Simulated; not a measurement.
Reactions of CH₆OSSi, SMILES `C[SiH](O)S`.

Computed with an electronic-structure code on PBE0-D4/def2-TZVP structures; ΔE is electronic, products minus reactants. CCSD(T)/CBS adds triple-zeta CCSD(T) − MP2 to the extrapolated MP2 energy (def2 sets, frozen cores). This one scheme is used for every species. DFT in def2-TZVPP. For Br, Ge, Se outer-core shells are correlated without core-valence functions, which leaves a few kJ/mol of doubt a bond. Scalar relativity is left out up to krypton. One conformer a species, not always the lowest.

| reaction | PBE-D4 (eV) |
| --- | --- |
| `C[SiH](O)S` + CH₃OH → `CO[SiH](O)S` + CH₄ | -1.01 |
| `C[SiH](O)S` + silanol → `C[SiH](S)O[SiH3]` + H₂O | -0.15 |
| `C[SiH](O)S` + `[OH][GeH2][SeH]` → `C[O][GeH2][SeH]` + `O[SiH2]S` | 1.07 |
| `C[SiH](O)S` + CH₃SH → `CS[SiH](O)S` + CH₄ | -0.71 |
| `C[SiH](O)S` + `[CH3][GeH]([CH3])[Br]` → `[CH3][Ge]([CH3])([CH3])[Br]` + `O[SiH2]S` | 0.16 |
| `C[SiH](O)S` + PH₃ → `C[SiH](O)P` + H₂S | 0.49 |
| `C[SiH](O)S` + HCl → `O[SiH](S)Cl` + CH₄ | -1.04 |
| `C[SiH](O)S` → CH₃OH + `[SiH]S` | 3.65 |
| `C[SiH](O)S` + silanol → `C[SiH](O)O[SiH3]` + H₂S | -0.48 |
| `C[SiH](O)S` → `C[Si]O` + H₂S | 2.61 |

(1) Give the CCSD(T)/CBS values in the same order. (Estimate.)

Largest T1 diagnostic: 0.016, for `[SiH]S`.

Results:

(1) The calculation gave: -1.12, -0.23, 1.10, -0.67, 0.11, 0.54, -1.05, 3.86, -0.65, 2.67 eV.

Wall-clock times of runs on species here: PBE0-D4/def2-TZVP vibrational analysis (15 runs), 0.8 s to 2.5 min each. They ran on 2 to 4 threads of various AMD EPYC, Arm Neoverse and Intel Xeon processors (where recorded), plus one NVIDIA H100 GPU for one of the runs. Some shared hosts and GPUs; development build.
